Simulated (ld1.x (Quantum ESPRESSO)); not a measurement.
## Pseudopotential generation for La: RRKJ, PW91, non-relativistic.

```json
{
  "Element": "lanthanum",
  "Generator": "ld1.x (Quantum ESPRESSO) 7.5",
  "Type": "norm-conserving RRKJ (Kleinman–Bylander form)",
  "Functional": "PW91",
  "Relativity": "non-relativistic",
  "Frozen core": "[Kr] 4d10",
  "Valence charge": "11",
  "Reference configuration": "4f0 5s2 5p6 5d1 6s2 6p0",
  "Partial waves": "5p (bound): rc 2.25 bohr; 5d (bound): rc 3.50 bohr; 4f (bound, empty): rc 1.40 bohr; 5s (bound): rc 2.05 bohr",
  "Local potential": "the s channel",
  "Core correction": "a·sin(br)/r model core, default radius (core density twice the valence density)"
}
```

Occupied shells without a wave of their own: 6s. They enter only through the test configuration that unscreens the potential, and ld1.x also counts them in the model core charge.

All-electron outer shells of the reference configuration (PW91, non-relativistic, ld1.x):

| shell | level (eV) | outermost node (bohr) | outermost maximum (bohr) |
| --- | --- | --- | --- |
| 4p | -195.46 | 0.35 | 0.65 |
| 4d | -107.76 | 0.32 | 0.67 |
| 5s | -36.00 | 0.81 | 1.47 |
| 5p | -22.40 | 0.84 | 1.60 |
| 4f | -7.89 | – | 0.72 |
| 5d | -3.76 | 0.94 | 2.16 |
| 6s | -3.51 | 1.94 | 3.98 |
| 6p | -1.47 | 2.23 | 4.99 |

Results:

```
Cutoffs needed      : 35 Ry and 60 Ry (the cutoffs (Ry, on a coarse ladder) from which the occupation-weighted sum of valence levels, in a spherical-Bessel basis at the reference potential, stays within 10 and 1 mRy of its value at 400 Ry) The cutoffs count occupied waves only; the empty 4f level needs 100 Ry at the loose tolerance.
Ghost test          : no extra level below or beside the all-electron valence levels (p, d, f, s tested) (spherical-Bessel basis up to 400 Ry, 20 bohr box)
Configuration tests : 2 of 7 tests not solved or not reliable; not counted: 4f0 5s2 5p6 5d1 6s1 6p0 (solver errors, printed error -11.3 eV); 4f1 5s2 5p6 5d0 6s2 6p0 (solver errors, printed error -38.0 eV)
```

ld1.x takes every shell without a wave as core, so the model core holds the 6s electrons as well and exchange and correlation see them twice. This cancels in the reference configuration, but the file is broken for other ones, and its errors say nothing about a proper core correction.

Generation and tests took about 1.3 s on one core of a shared server CPU.
